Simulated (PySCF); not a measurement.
## Group charges in RuCp(CO)2(CH2Ph)

Compound: RuCp(CO)2(CH2Ph), C14H12O2Ru (singlet state).
Structure used (PBE0-D3(BJ)/def2-SVP), in Å, numbered top down from 1:
```xyz
29
C14H12O2Ru angstrom
Ru     0.0949    0.7487    1.2409
C     -0.2686    1.9610    3.1244
C      0.8373    1.1063    3.3494
C      0.3827   -0.2524    3.2481
C     -1.0126   -0.2169    2.9757
C     -1.4214    1.1387    2.8811
H     -0.2525    3.0494    3.1437
H      1.8559    1.4229    3.5687
H      0.9860   -1.1452    3.4014
H     -1.6544   -1.0843    2.8288
H     -2.4345    1.4920    2.6972
C      1.7409    0.5428    0.4156
O      2.7882    0.4345   -0.0416
C     -0.4401    1.9692   -0.0435
O     -0.7872    2.7604   -0.7998
C     -0.7061   -0.8294    0.0270
C     -0.2737   -0.9007   -1.3946
C     -0.9713   -0.2212   -2.4054
C     -0.5538   -0.2736   -3.7328
C      0.5740   -1.0128   -4.0872
C      1.2734   -1.7035   -3.0978
C      0.8529   -1.6484   -1.7722
H     -1.7988   -0.7137    0.0864
H     -0.4238   -1.7532    0.5534
H     -1.8590    0.3612   -2.1427
H     -1.1168    0.2670   -4.4980
H      0.9036   -1.0538   -5.1280
H      2.1553   -2.2927   -3.3621
H      1.4102   -2.1946   -1.0056
```

Atomic charges (e) from the PBE0/pcSseg-1 (def2-TZVP on Ru) density (PySCF):

```json
{"atom": "Ru1", "Mulliken": "-0.4636", "ESP-fitted": "-0.5170"}
{"atom": "C2", "Mulliken": "-0.0526", "ESP-fitted": "-0.1673"}
{"atom": "C3", "Mulliken": "-0.0470", "ESP-fitted": "-0.1513"}
{"atom": "C4", "Mulliken": "-0.0983", "ESP-fitted": "-0.0455"}
{"atom": "C5", "Mulliken": "-0.0104", "ESP-fitted": "-0.1786"}
{"atom": "C6", "Mulliken": "-0.0944", "ESP-fitted": "-0.0271"}
{"atom": "H7", "Mulliken": "+0.1227", "ESP-fitted": "+0.1807"}
{"atom": "H8", "Mulliken": "+0.1231", "ESP-fitted": "+0.1829"}
{"atom": "H9", "Mulliken": "+0.1236", "ESP-fitted": "+0.1597"}
{"atom": "H10", "Mulliken": "+0.1203", "ESP-fitted": "+0.1838"}
{"atom": "H11", "Mulliken": "+0.1243", "ESP-fitted": "+0.1557"}
{"atom": "C12", "Mulliken": "+0.3399", "ESP-fitted": "+0.4149"}
{"atom": "O13", "Mulliken": "-0.2520", "ESP-fitted": "-0.2655"}
{"atom": "C14", "Mulliken": "+0.3377", "ESP-fitted": "+0.4160"}
{"atom": "O15", "Mulliken": "-0.2556", "ESP-fitted": "-0.2744"}
{"atom": "C16", "Mulliken": "-0.0892", "ESP-fitted": "-0.0478"}
{"atom": "C17", "Mulliken": "-0.2210", "ESP-fitted": "-0.0850"}
{"atom": "C18", "Mulliken": "-0.0767", "ESP-fitted": "-0.1414"}
{"atom": "C19", "Mulliken": "-0.0674", "ESP-fitted": "-0.1504"}
{"atom": "C20", "Mulliken": "-0.0977", "ESP-fitted": "-0.1187"}
{"atom": "C21", "Mulliken": "-0.0667", "ESP-fitted": "-0.1304"}
{"atom": "C22", "Mulliken": "-0.0722", "ESP-fitted": "-0.1609"}
{"atom": "H23", "Mulliken": "+0.1342", "ESP-fitted": "+0.0526"}
{"atom": "H24", "Mulliken": "+0.1287", "ESP-fitted": "+0.0553"}
{"atom": "H25", "Mulliken": "+0.0697", "ESP-fitted": "+0.1416"}
{"atom": "H26", "Mulliken": "+0.0915", "ESP-fitted": "+0.1306"}
{"atom": "H27", "Mulliken": "+0.0896", "ESP-fitted": "+0.1191"}
{"atom": "H28", "Mulliken": "+0.0909", "ESP-fitted": "+0.1252"}
{"atom": "H29", "Mulliken": "+0.0688", "ESP-fitted": "+0.1432"}
```

Question: Cut each of the bonds C12–Ru1, C16–Ru1 and C17–C16 in turn and sum the charges on the side of the atom named first.

Answer: In e; the other side holds the opposite charge:

| bond cut | piece | atoms | Mulliken | ESP-fitted |
| --- | --- | --- | --- | --- |
| C12–Ru1 | CO | 2 | +0.088 | +0.149 |
| C16–Ru1 | C7H7 | 14 | -0.017 | -0.067 |
| C17–C16 | C6H5 | 11 | -0.191 | -0.127 |

Extremes among these pieces. Mulliken: lowest C6H5 at C17, highest CO at C12; ESP-fitted: lowest C6H5 at C17, highest CO at C12.

Question: Do the schemes agree better on the pieces than on the single atoms at the cuts?

Answer: The spread between schemes averages 0.058 e for the pieces and 0.084 e for the atoms named first; it is smaller for the piece at 2 of the 3 cuts. On average they agree better on the pieces.

Geometry: PBE0-D3(BJ)/def2-SVP; no solvent, vibrations or thermal averaging. Atoms past krypton carry effective core potentials; spin–orbit coupling is left out.

Timing: the PBE0/pcSseg-1 Ru:def2-TZVP NMR shielding run behind this (29 atoms in its input) took 2 min of wall time on 2 threads of Intel Xeon 6975P-C, with a peak memory of 3.3 GiB. The host was shared with other jobs.
